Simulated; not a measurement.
The lutetium ion Lu+, configuration [Xe] 4f14 6s2.

Method: Dirac Kohn-Sham, LDA (Slater exchange, Perdew-Zunger correlation), spin-unpolarised, spherical densities, finite nucleus; Fermi nuclear charge, rms radius 5.37 fm; computed with a radial shooting solver on a logarithmic mesh with Libxc functionals.

Energy parts (hartree):
| part | energy |
|---|---|
| total | -14570.1599 |
| kinetic | 16231.7778 |
| electron-nucleus | -36214.2248 |
| Hartree | 5705.2139 |
| exchange-correlation | -292.9268 |

Orbitals (lengths in bohr, moments of r in powers of bohr):
orbital  occ.  eigenvalue (hartree)   <1/r>
1s1/2       2             -2318.796   82.11
2s1/2       2             -394.8102   19.87
2p1/2       2             -377.0493   19.85
2p3/2       4             -336.0289   16.95
3s1/2       2             -89.70088   7.283
3p1/2       2             -81.80924   7.204
3p3/2       4             -73.06254   6.458
3d3/2       4             -59.59024   6.351
3d5/2       6             -57.67869   6.172
4s1/2       2             -18.09391   3.054
4p1/2       2             -14.87865   2.946
4p3/2       4             -12.88061   2.683
4d3/2       4              -7.57773   2.463
4d5/2       6              -7.21297   2.399
4f5/2       6              -0.71952   1.847
4f7/2       8              -0.66336   1.815
5s1/2       2              -2.57372   1.146
5p1/2       2              -1.67835   1.012
5p3/2       4              -1.42005  0.9199
6s1/2       2              -0.41479  0.3902

The highest occupied level is 6s1/2 at -11.287 eV. The density falls to 0.001 e/bohr^3 at r = 4.61 bohr. The electron density at the nucleus is 1.107e+06 e/bohr^3. Summed over all electrons, <r^2> = 56.09 bohr^2, which gives a Langevin (diamagnetic) susceptibility term of -44.4 x 10^-6 cm^3/mol. For comparison, the ionisation energy in NIST's Atomic Spectra Database is 14.13 eV (semi-empirical). In exact Kohn-Sham theory the highest level is minus the ionisation energy, but local and semilocal functionals leave it too shallow, through self-interaction and a potential that decays too fast; potentials with the right tail come closer.

Cost: the calculation behind this took 0.25 s on one thread of Intel Xeon Platinum 8259CL. The host was shared with other jobs, which can slow a run.
